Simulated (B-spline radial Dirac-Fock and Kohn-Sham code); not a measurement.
Method: ΔSCF Dirac-Fock with Breit, self-energy and vacuum polarisation, finite nucleus, configuration average. Computed with a radial B-spline solver. Free neutral atoms.

**Question.** Order these X-ray lines by photon energy, lowest first.
A. Ac Kβ2'
B. Ra Kβ3
C. Np Kβ2''
D. Bi Kβ2'
E. Tl Kβ1
F. Po Kβ3

**Answer.** E (82563.6 eV), F (89245.0 eV), D (89837.5 eV), B (99418.8 eV), A (105821.7 eV), C (117326.1 eV).
